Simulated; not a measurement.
The numbers below are computed, except where a source is named.
Species: Am. Configuration: [Rn] 5f7 7s2 (the NIST ground configuration). Level of theory: Dirac Kohn-Sham, PBEsol, spin-unpolarised, spherical densities, point nucleus; open shells are shared between the two j in proportion to 2j + 1 (a radial shooting solver on a logarithmic mesh with Libxc functionals).

Normalised radial functions P(r) = r R(r) (large component), r in bohr:

r           6s1/2    5f7/2
0.001635   0.0980   0.0000
0.002642   0.1213   0.0000
0.00427    0.1361   0.0000
0.006956   0.1241   0.0000
0.01124    0.0604   0.0002
0.01817   -0.0658   0.0011
0.02936   -0.1912   0.0057
0.04782   -0.1324   0.0267
0.07729    0.1775   0.0984
0.1249     0.2180   0.2663
0.2035    -0.3239   0.4479
0.3288    -0.0625   0.2759
0.5314     0.5663  -0.3830
0.8588    -0.4489  -0.8842
1.399     -0.9944  -0.7555
2.261     -0.3638  -0.3935
3.654     -0.0340  -0.1499
5.952     -0.0005  -0.0419
9.619     0.0000  -0.0072

6s1/2: eigenvalue -50.637 eV, 5 radial nodes at r = 0.0145, 0.0601, 0.155, 0.340, 0.733 bohr, <r> = 1.39 bohr, 90 % of the charge inside 1.98 bohr. 5f7/2: eigenvalue -1.971 eV, 1 radial node at r = 0.413 bohr, <r> = 1.41 bohr, 90 % of the charge inside 2.34 bohr.

Cost: the run behind this took 3.5 s of wall time on one thread (processor not recorded).
